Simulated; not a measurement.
The same group exchange along the group F, Cl, I.

Isolated molecules relaxed with PBE0-D4/def2-TZVP; ΔE leaves out vibrations. CBS: MP2 limit from def2 TZ/QZ plus the TZ coupled-cluster correction, frozen cores. This one scheme is used for every species. Double bonds are as drawn, so ΔE can hold a change between cis and trans. Functionals use def2-TZVPP. B3LYP here is the variant with VWN-RPA as its local correlation; programs differ in this. def2 core potentials past Kr. For I outer-core shells are correlated without core-valence functions, which leaves a few kJ/mol of doubt a bond. One conformer a species, not always the lowest.

```json
{"reaction": "`O/C=C\\F` + `BC` → `CB/C=C/O` + H–F", "B3LYP-D4 (kJ/mol)": "-123", "HF/CBS(def2) (kJ/mol)": "-105", "CCSD(T)/def2-SVP (kJ/mol)": "-115", "PBE0-D4 (kJ/mol)": "-130", "CCSD(T)/CBS(def2) (kJ/mol)": "-133"}
{"reaction": "`O/C=C\\Cl` + `BC` → `CB/C=C/O` + HCl", "B3LYP-D4 (kJ/mol)": "-96", "HF/CBS(def2) (kJ/mol)": "-92", "CCSD(T)/def2-SVP (kJ/mol)": "-101", "PBE0-D4 (kJ/mol)": "-97", "CCSD(T)/CBS(def2) (kJ/mol)": "-96"}
{"reaction": "`O/C=C\\I` + `BC` → `CB/C=C/O` + HI", "B3LYP-D4 (kJ/mol)": "-81", "HF/CBS(def2) (kJ/mol)": "-84", "CCSD(T)/def2-SVP (kJ/mol)": "-93", "PBE0-D4 (kJ/mol)": "-82", "CCSD(T)/CBS(def2) (kJ/mol)": "-73"}
```

Largest T1 diagnostic: 0.013, for `O/C=C\F`.

Wall-clock times of runs on species here (2 to 12 atoms): PBE0-D4/def2-TZVPP single point (8 runs), 0.15 to 2.9 s each; PBE0-D4/def2-TZVP vibrational analysis (8 runs), 1.2 s to 1.9 min each. They ran on 2 to 4 threads of Arm Neoverse V1 or Intel Xeon 6975P-C (where recorded). Some hosts were shared, so the times are rough. The program was a development build.
